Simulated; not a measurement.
Values are calculated unless marked as measured or tabulated.
Charge is removed step by step from the 4p3/2 level of the bohrium ion Bh+, starting from [Ar] 3d10 4s2 4p(1/2: 2, 3/2: 4) 4d10 4f14 5s2 5p6 5d10 5f14 6s2 6p6 6d4 7s2. Code: a radial shooting solver on a logarithmic mesh with Libxc functionals. Model: Dirac Kohn-Sham, PBE, spin-unpolarised, spherical densities, finite nucleus; open shells fill j = l - 1/2 first; Fermi nuclear charge, rms radius 5.97 fm (estimated from 0.836 A^(1/3) + 0.57 fm).

| removed (e) | E - E(0) (eV) | eigenvalue (eV) | E minus straight line (eV) |
|---|---|---|---|
| 0 | 0.000 | -1694.8 | 0.000 |
| 0.125 | 212.17 | -1699.9 | -2.300 |
| 0.25 | 424.99 | -1705.2 | -3.952 |
| 0.375 | 638.46 | -1710.4 | -4.951 |
| 0.5 | 852.59 | -1715.7 | -5.292 |
| 0.625 | 1067.4 | -1721.0 | -4.972 |
| 0.75 | 1282.8 | -1726.3 | -3.986 |
| 0.875 | 1499.0 | -1731.7 | -2.330 |
| 1 | 1715.8 | -1737.1 | 0.000 |

Removing the whole electron costs 1715.8 eV by Delta-SCF, against 1694.8 eV from minus the eigenvalue at the starting occupation. Slater's transition state (half an electron removed) gives 1715.7 eV. Integrating minus the eigenvalue over the occupation (Janak's theorem) gives 1715.8 eV. The mean slope of the eigenvalue, de/dn, is 42.3 eV per electron.

Time and hardware: 9 timed runs behind this took 0.26 to 0.28 s of wall time each (median 0.27 s), on one thread (processor not recorded).
